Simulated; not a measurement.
`C[S][In]([Cl])[Cl]` + H₂Se → `[Cl][In]([Cl])[SeH]` + CH₃SH at 298.15 K and 1 bar (ligand exchange at the In–S bond).

Calculated with an electronic-structure code (gas phase, PBE0-D4/def2-TZVP geometries, no zero-point term in ΔE). CCSD(T)/CBS is the MP2 limit (def2-TZVPP, def2-QZVPP) plus CCSD(T) − MP2 in def2-TZVPP, frozen cores. This one scheme is used for every species. Elements past krypton have def2 core potentials. For In, Se outer-core shells are correlated without core-valence functions, which leaves a few kJ/mol of doubt a bond. Scalar relativity is left out up to krypton. One conformer a species, not always the lowest.

| species | CCSD(T)/CBS energy (Eh) | H − E (kJ/mol) | S (J/(mol·K)) |
| --- | --- | --- | --- |
| `C[S][In]([Cl])[Cl]` | -1547.13996 | 132.9 | 411.6 |
| H₂Se | -2401.89790 | 45.8 | 219.1 |
| `[Cl][In]([Cl])[SeH]` | -3510.81908 | 47.9 | 379.5 |
| CH₃SH | -438.22835 | 133.0 | 253.2 |

H − E and S are ideal-gas, rigid-rotor, harmonic terms from PBE0-D4/def2-TZVP, for one conformer and one mirror image of each species. 1 Eh = 2625.50 kJ/mol, R = 8.31446 J/(mol·K).

Question: By hand: ΔE, ΔH, ΔS and ΔG.

Answer: ΔE = (-3510.81908) + (-438.22835) − (-1547.13996) − (-2401.89790) = -0.00957 Eh = -25.1 kJ/mol. Δ(H − E) = 47.9 + 133.0 − 132.9 − 45.8 = 2.2, so ΔH = -22.9 kJ/mol. ΔS = 379.5 + 253.2 − 411.6 − 219.1 = 2.0 J/(mol·K). ΔG = -22.9 − 298.15 × (2.0)/1000 = -23.5 kJ/mol.

Question: By hand: the equilibrium constant, and the temperature at which ΔG would vanish if ΔH and ΔS stayed fixed.

Answer: log₁₀ K = −ΔG/(RT ln 10) = 4.1. ΔH and −TΔS have one sign here, so there is no such temperature. One of them is within its doubt of zero, so this could turn.

The number of gas molecules stays the same, so ΔS is small and ΔH decides. A doubt of 5 kJ/mol in ΔE shifts log₁₀ K by 0.9 here. Other conformers and mirror images would add mixing entropy, several J/(mol·K) or more a flexible species. Modes under 60 cm⁻¹, often nearly free rotors, make the harmonic entropy too high. These are equilibria of isolated gas molecules and say nothing of rates. Largest T1 diagnostic: 0.013 (customary marks: 0.02 for closed shells, 0.045 for open ones).

Wall times of runs on species here (3 to 8 atoms): PBE0-D4/def2-TZVPP single point (4 runs), 0.35 to 4.4 s each on 2 to 4 threads; CCSD(T)/def2-QZVPP single point (2 runs), 7.5 to 14 s each on 2 to 4 threads; PBE0-D4/def2-TZVP relaxation (4 runs), 2.7 to 99 s each on 2 to 4 threads; MP2/def2-QZVPP single point (2 runs), 12 to 20 s each on 4 threads; CCSD(T)/def2-TZVPP single point (4 runs), 1.4 s to 3.8 min each on 2 to 4 threads; PBE0-D4/def2-TZVP vibrational analysis (4 runs), 4.5 s to 2.8 min each on 2 to 4 threads. They ran on various AMD EPYC, Arm Neoverse and Intel Xeon processors. The hosts were shared, so the times are rough. The program was a development build.
